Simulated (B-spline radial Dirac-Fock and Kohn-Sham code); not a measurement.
Magnetic form factor of the 6d shell of Am³⁺

System: Am³⁺, configuration [Rn] 5f4 6d2 (not the ground configuration).

Input file task.json (cfg lists n, l and occupation; rrms is the nuclear radius in fm):

```json
{"items": [{
  "Z": 95,
  "q": 3,
  "cfg": [[1, 0, 2], [2, 0, 2], [2, 1, 6], [3, 0, 2], [3, 1, 6], [3, 2, 10], [4, 0, 2], [4, 1, 6], [4, 2, 10], [4, 3, 14], [5, 0, 2], [5, 1, 6], [5, 2, 10], [5, 3, 4], [6, 0, 2], [6, 1, 6], [6, 2, 2]],
  "A": 243,
  "rrms": 5.9048,
  "do": ["scatter"],
  "s": [0.0, 0.05, 0.1, 0.15, 0.2, 0.25, 0.3, 0.35, 0.4, 0.45, 0.5, 0.6, 0.7, 0.8, 0.9, 1.0, 1.1, 1.2, 1.4, 1.6, 1.8, 2.0, 2.5, 3.0, 3.5, 4.0, 5.0, 6.0],
  "pz": [0, 0.1, 0.14, 0.2, 0.28, 0.39, 0.55, 0.77, 1.1, 1.5, 2.1, 3.0, 4.2, 5.9, 8.4, 12.0, 16.0, 23.0, 33.0, 46.0, 64.0],
  "hv_scatter": [1000, 5000, 8047.8, 10000, 17479.3, 20000, 30000, 100000]
}]}
```

Run with: `python xray_run.py task.json out`

Level of theory: Dirac-Fock orbitals of the configuration average with a finite nucleus; a radial B-spline solver. ⟨j_K⟩ is the integral of the 6d radial density with the spherical Bessel function j_K(4πsr), s = sin θ/λ.

```
s (Å⁻¹)     ⟨j0⟩     ⟨j2⟩     ⟨j4⟩
      0   1.0000   0.0000   0.0000
   0.05   0.8947   0.0412   0.0007
    0.1   0.6359   0.1331   0.0088
   0.15   0.3460   0.2122   0.0327
    0.2   0.1231   0.2373   0.0686
   0.25  -0.0007   0.2090   0.1026
    0.3  -0.0438   0.1522   0.1224
   0.35  -0.0405   0.0923   0.1240
    0.4  -0.0195   0.0443   0.1109
   0.45   0.0022   0.0128   0.0895
    0.5   0.0177  -0.0038   0.0658
    0.6   0.0267  -0.0083   0.0261
    0.7   0.0187   0.0015   0.0043
    0.8   0.0076   0.0102  -0.0027
    0.9  -0.0002   0.0136  -0.0017
      1  -0.0033   0.0125   0.0021
    1.1  -0.0031   0.0092   0.0057
    1.2  -0.0013   0.0054   0.0077
    1.4   0.0028   0.0002   0.0075
    1.6   0.0044  -0.0011   0.0045
```

Radial moments of the shell: ⟨r²⟩ = 6.009, ⟨r⁴⟩ = 55.31, ⟨r⁶⟩ = 736.0 in powers of bohr.

Values without a named source are computed, but for edge energies of neutral atoms, which are taken from tables.
